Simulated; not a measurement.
One start relaxed at several levels (unnamed code in def2-TZVP; correlated levels with the program's default frozen cores; the program runs unrestricted): [BF]+, multiplicity 2.

```xyz
2

B     -0.3563    -0.2839    -0.4515
F      0.3563     0.2839     0.4515
```
Charge +1, spin multiplicity 2.

CCSD(T) started from a stationary point reached with PBE0/def2-TZVP. Bonds are judged by distance (1.2 times the sum of covalent radii, 1.32 for bridging hydrogen, 1.5 where pieces are held stiffly; atoms across a flat four-ring of two O, N, S or halogen bridges, and doubly bridged s-block atoms, are not joined).

The multiplicity alone is fixed; the levels may sit in different spatial states.

```
level         first stationary point  lowering from it (kcal/mol)  final structure  point group  B–F bonds (Å)  lowest mode (cm⁻¹)  rough cost (core-s, shared machine)
------------  ----------------------  ---------------------------  ---------------  -----------  -------------  ------------------  -----------------------------------
PBE                          minimum                          0.0       same bonds          C∞v          1.225                1650                                   10
r2SCAN                       minimum                          0.0       same bonds          C∞v          1.217                1692                                   20
B3LYP (VWN5)                 minimum                          0.0       same bonds          C∞v          1.215                1698                                   10
PBE0                         minimum                          0.0       same bonds          C∞v          1.212                1718                                   10
CCSD(T)                      minimum                          0.0       same bonds          C∞v          1.218                1700       200 (from a pre-relaxed start)
```

No other multiplicity that converged ends lower.
PBE, B3LYP (VWN5), PBE0: At the end point <S²> = 0.75.
r2SCAN: At the end point <S²> = 0.76.
CCSD(T): At the end point <S²> of the reference = 0.75.
